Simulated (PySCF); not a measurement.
ethenylcyclopropane (C5H8), SMILES C=CC1CC1. Heavy atoms are numbered as in [CH2:1]=[CH:2][CH:3]1[CH2:4][CH2:5]1. Hydrogens are named by the atom that carries them.

Geometry optimised at B3LYP-D3(BJ)/def2-SVP. One conformer was computed; it need not be the lowest.

Method: PBE/def2-TZVP (PySCF).

ESP charges are fitted to the potential on shells at 1.4 to 2.0 van der Waals radii. Atomic charges (e), one atom of each kind:

```
atom      Mulliken  Löwdin    IAO  ESP fit  meta-Löwdin
--------  --------  ------  -----  -------  -----------
C1 (CH2)     -0.28   -0.23  -0.34    -0.52        -0.29
C2 (CH)      -0.14   -0.19  -0.13    -0.19        -0.10
C3 (CH)       0.04   -0.21  -0.13     0.10        -0.09
C4 (CH2)     -0.24   -0.22  -0.29    -0.32        -0.24
H on C1       0.10    0.12   0.14     0.20         0.12
H on C2       0.09    0.15   0.14     0.19         0.11
H on C3       0.09    0.15   0.15     0.11         0.12
H on C4       0.11    0.13   0.15     0.14         0.12
```

**Question.** Give the Mayer and Wiberg (Löwdin basis) orders of the bonds. (Estimate from the structure and the level; the computed values follow.)

**Answer.** 
| bond | Mayer | Wiberg |
|---|---|---|
| C1–C2 | 1.94 | 2.15 |
| C2–C3 | 1.03 | 1.24 |
| C3–C4 | 0.91 | 1.19 |
| C3–C5 | 0.91 | 1.19 |
| C4–C5 | 1.00 | 1.30 |
